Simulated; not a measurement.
**Nudged elastic band run: FGaH5N**

Input:

```yaml
crystal:
  periodic: [false, false, false]
  atoms:
    - { symbol: Ga, position_ang: [-3.5e-05, -0.050637, 0.172127] }
    - { symbol: "N", position_ang: [-0.013886, 0.049135, 2.0555] }
    - { symbol: H, position_ang: [-0.790129, -0.337202, 2.562726] }
    - { symbol: H, position_ang: [0.829235, -0.148339, 2.564359] }
    - { symbol: H, position_ang: [1.407267, -0.027394, -0.512452] }
    - { symbol: H, position_ang: [-1.374171, -0.347886, -0.515657] }
    - { symbol: F, position_ang: [-0.271744, 2.261738, 0.805469] }
    - { symbol: H, position_ang: [-0.205437, 1.751584, 1.589427] }
basis:
  gaussian: { orbitals: def2-SVP }
hamiltonian:
  xc: hf
neb:
  order_check: false
  images: 5
  f_tol: 0.05
  max_iterations: 60
  final_atoms:
    - { symbol: Ga, position_ang: [-0.0486706, 0.38043704, -0.03568465] }
    - { symbol: "N", position_ang: [-0.03804641, 0.24365188, 2.11710774] }
    - { symbol: H, position_ang: [-0.78841049, -0.30006307, 2.51168548] }
    - { symbol: H, position_ang: [0.82823825, -0.08500892, 2.51206476] }
    - { symbol: H, position_ang: [1.40959242, -0.07035354, -0.43250551] }
    - { symbol: H, position_ang: [-1.37410146, -0.37351422, -0.43836445] }
    - { symbol: F, position_ang: [-0.2422812, 2.14787565, 0.09977312] }
    - { symbol: H, position_ang: [-0.1652205, 1.20797418, 2.38742251] }
  initial_path:
    images:
      - { positions_ang: [[-3.5e-05, -0.050637, 0.172127], [-0.013886, 0.049135, 2.0555], [-0.790129, -0.337202, 2.562726], [0.829235, -0.148339, 2.564359], [1.407267, -0.027394, -0.512452], [-1.374171, -0.347886, -0.515657], [-0.271744, 2.261738, 0.805469], [-0.205437, 1.751584, 1.589427]] }
      - { positions_ang: [[0.00118758, -0.03399884, 0.11489858], [-0.00869121, 0.03327717, 2.13047992], [-0.81804074, -0.31654592, 2.64514223], [0.84494389, -0.00575312, 2.64654065], [1.39280003, -0.01564814, -0.6027725], [-1.36787021, -0.23554447, -0.60567189], [-0.26780818, 2.13433978, 0.74662436], [-0.19542116, 1.59087255, 1.64625765]] }
      - { positions_ang: [[0.00241016, -0.01736068, 0.05767016], [-0.00349641, 0.01741933, 2.20545985], [-0.84595247, -0.29588985, 2.72755845], [0.86065278, 0.13683275, 2.7287223], [1.37833305, -0.00390228, -0.693093], [-1.36156941, -0.12320293, -0.69568679], [-0.26387236, 2.00694155, 0.68777972], [-0.18540532, 1.4301611, 1.7030883]] }
      - { positions_ang: [[0.00363273, -0.00072252, 0.00044174], [0.00169838, 0.0015615, 2.28043977], [-0.87386421, -0.27523377, 2.80997468], [0.87636166, 0.27941863, 2.81090395], [1.36386608, 0.00784358, -0.7834135], [-1.35526862, -0.0108614, -0.78570168], [-0.25993654, 1.87954333, 0.62893508], [-0.17538948, 1.26944966, 1.75991896]] }
      - { positions_ang: [[-0.01380171, 0.12633066, -0.01160039], [-0.01154988, 0.08225829, 2.22599576], [-0.84537964, -0.2835102, 2.71054495], [0.86032053, 0.15794278, 2.71129089], [1.37910819, -0.01822212, -0.66644417], [-1.36154624, -0.13174567, -0.6699226], [-0.25405143, 1.96898744, 0.45254776], [-0.17199982, 1.24895783, 1.96908681]] }
      - { positions_ang: [[-0.03123616, 0.25338385, -0.02364252], [-0.02479814, 0.16295508, 2.17155175], [-0.81689507, -0.29178664, 2.61111521], [0.84427939, 0.03646693, 2.61167782], [1.3943503, -0.04428783, -0.54947484], [-1.36782385, -0.25262995, -0.55414353], [-0.24816632, 2.05843155, 0.27616044], [-0.16861016, 1.228466, 2.17825466]] }
      - { positions_ang: [[-0.0486706, 0.38043704, -0.03568465], [-0.03804641, 0.24365188, 2.11710774], [-0.78841049, -0.30006307, 2.51168548], [0.82823825, -0.08500892, 2.51206476], [1.40959242, -0.07035354, -0.43250551], [-1.37410146, -0.37351422, -0.43836445], [-0.2422812, 2.14787565, 0.09977312], [-0.1652205, 1.20797418, 2.38742251]] }
```

Command:

```bash
$ dft run input.yaml --threads 1 --pin off --max-ram 2048MiB --backend cpu --events-out ev --progress --plain --runs-dir out
```

Output, in part (warnings, iteration lines, the closing report on the highest movable image, with atoms numbered from 0):

```
NEB end point (image 0): max|allowed force component| = 2.255e-2 eV/Å (the criterion of neb.relax_end_points is 1.000e-2)
NEB end point (image 6): max|allowed force component| = 2.927e-2 eV/Å (the criterion of neb.relax_end_points is 1.000e-2)
NEB iter   1: max|band force component| = 4.324e0 eV/Å  barrier→ = 1.2526 eV  barrier← = 2.6265 eV  Δτ_max = 0.1999 Å  (236 SCF iters)
NEB iter   2: max|band force component| = 2.531e0 eV/Å  barrier→ = 0.2884 eV  barrier← = 1.6624 eV  Δτ_max = 0.2000 Å  (157 SCF iters)
NEB iter   3: max|band force component| = 1.607e1 eV/Å  barrier→ = 1.0650 eV  barrier← = 2.4389 eV  Δτ_max = 0.0994 Å  (160 SCF iters)
NEB iter   4: max|band force component| = 4.491e0 eV/Å  barrier→ = 0.1248 eV  barrier← = 1.4987 eV  Δτ_max = 0.2000 Å  (156 SCF iters)
NEB iter   5: max|band force component| = 2.435e0 eV/Å  barrier→ = 0.0548 eV  barrier← = 1.4287 eV  Δτ_max = 0.2000 Å  (152 SCF iters)
NEB iter   6: max|band force component| = 1.618e0 eV/Å  barrier→ = 0.0423 eV  barrier← = 1.4162 eV  Δτ_max = 0.0491 Å  (158 SCF iters)
NEB iter   7: max|band force component| = 6.879e-1 eV/Å  barrier→ = 0.0370 eV  barrier← = 1.4109 eV  Δτ_max = 0.0314 Å  (163 SCF iters)
NEB iter   8: max|band force component| = 3.843e-1 eV/Å  barrier→ = 0.0340 eV  barrier← = 1.4079 eV  CI = image 1  Δτ_max = 0.0921 Å  (165 SCF iters)
NEB iter   9: max|band force component| = 4.892e-1 eV/Å  barrier→ = 0.0563 eV  barrier← = 1.4302 eV  CI = image 1  Δτ_max = 0.0212 Å  (162 SCF iters)
NEB iter  10: max|band force component| = 1.499e-1 eV/Å  barrier→ = 0.0549 eV  barrier← = 1.4288 eV  CI = image 1  Δτ_max = 0.0194 Å  (147 SCF iters)
NEB iter  11: max|band force component| = 6.785e-2 eV/Å  barrier→ = 0.0543 eV  barrier← = 1.4282 eV  CI = image 1  Δτ_max = 0.0079 Å  (140 SCF iters)
NEB iter  12: max|band force component| = 3.788e-2 eV/Å  barrier→ = 0.0541 eV  barrier← = 1.4280 eV  CI = image 1  Δτ_max = 0.0000 Å  (290 SCF iters)
Total energy: -56591.17655917 eV, -2079.6873796722 hartree
Atom 0 at    -0.017494     0.077412     0.124532 Å, force    -0.003299     0.000121     0.000536 eV/Å
Atom 1 at    -0.028724     0.144154     2.072528 Å, force     0.031321     0.011088     0.002989 eV/Å
Atom 2 at    -0.795605    -0.264029     2.578821 Å, force    -0.009840     0.003433    -0.012160 eV/Å
Atom 3 at     0.821377    -0.068149     2.566320 Å, force    -0.006919    -0.005273     0.006495 eV/Å
Atom 4 at     1.409465     0.002552    -0.511361 Å, force    -0.001534    -0.001021    -0.000393 eV/Å
Atom 5 at    -1.386499    -0.311779    -0.523424 Å, force    -0.000933     0.000429     0.001808 eV/Å
Atom 6 at    -0.241419     2.083289     0.779531 Å, force    -0.004497     0.005017    -0.006332 eV/Å
Atom 7 at    -0.180000     1.487548     1.634552 Å, force    -0.004298    -0.013794     0.007057 eV/Å
Dipole moment:     0.045427    -0.407397     0.415142 e Å
```

The forces met the threshold. A vibrational analysis at the climbing image gives one clearly imaginary mode, 664i cm⁻¹: a first-order saddle point. The orbitals stay closed-shell, which can raise the energy where a bond breaks towards radicals; this wasn't checked here.

Final band (atoms are numbered from 1 in the order of the input):

```tsv
image	path coordinate (Å)	energy (eV)	F7–H8 (Å)	N2–H8 (Å)
0	0.00	0.000	0.94	1.78
1	0.39	0.054	1.04	1.42
2	0.63	-0.261	1.29	1.18
3	0.88	-0.912	1.57	1.05
4	1.13	-1.235	1.87	1.01
5	1.37	-1.347	2.18	1.01
6	1.62	-1.374	2.47	1.01
```

Time of the run: 77 s on 1 thread of Arm Neoverse V2, with other jobs on the host, peak memory 0.16 GiB.
